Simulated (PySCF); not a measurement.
A species of formula C5H12Si has this rotational fingerprint, computed with CAM-B3LYP/def2-SVPD in PySCF (dipole) on a GFN2-xTB geometry, gas phase:

| Quantity | Value |
| --- | --- |
| Rotational constants | A = 5996, B = 1524, C = 1502 MHz |
| Dipole components | \|μa\| = 0.70 D, \|μb\| = 0.00 D, \|μc\| = 0.49 D |
| Inertial defect | -79.46 u·Å² |
| κ | -0.99 |

Question: Which candidate fits, each taken in the one conformer that was computed?
A. `[CH3:1][C@H:2]1[CH2:3][C@@H:4]([SiH3:5])[CH2:6]1` with C1–C2–C3–C4 129°, C2–C3–C4–Si5 -130°, C3–C4–C6–C2 10°, C1–C2–C6–C4 -129°
B. `C=C[Si](C)(C)C`
C. `[CH2:1]=[CH:2][SiH2:3][CH2:4][CH2:5][CH3:6]` with C1–C2–Si3–C4 127°, C2–Si3–C4–C5 179°, Si3–C4–C5–C6 179°

Answer: A. It is C[C@H]1C[C@@H]([SiH3])C1, a near-prolate asymmetric top, point group Cs. The candidates at the same level (rigid rotor, commonest isotopes):

```tsv
SMILES	A (MHz)	B (MHz)	C (MHz)	μa (D)	μb (D)	μc (D)	Δ (u·Å²)	point group	rotor
C=C[Si](C)(C)C	3007	1924	1896	0.08	0.06	0.01	-164.19	C1	near-prolate asymmetric top
C=C[SiH2]CCC	9445	1002	957.3	0.16	0.48	0.02	-29.97	C1	near-prolate asymmetric top
C[C@H]1C[C@@H]([SiH3])C1	5996	1524	1502	0.70	0.00	0.49	-79.46	Cs	near-prolate asymmetric top
```

`C=C[SiH2]CCC` has A 58 % too high; `C=C[Si](C)(C)C` has A 50 % too low. In the right answer the mirror of this Cs structure is the ac plane, so μb vanishes by symmetry (the 0.01 D computed is a residue). No structure here is proved a minimum.

Timing: 3 timed runs behind this (TDDFT CAM-B3LYP/def2-SVPD; inputs of 18 atoms) took 53 to 69 s of wall time each, on one thread of Intel Xeon Platinum 8259CL (where recorded). Some hosts were shared, so the times are rough.
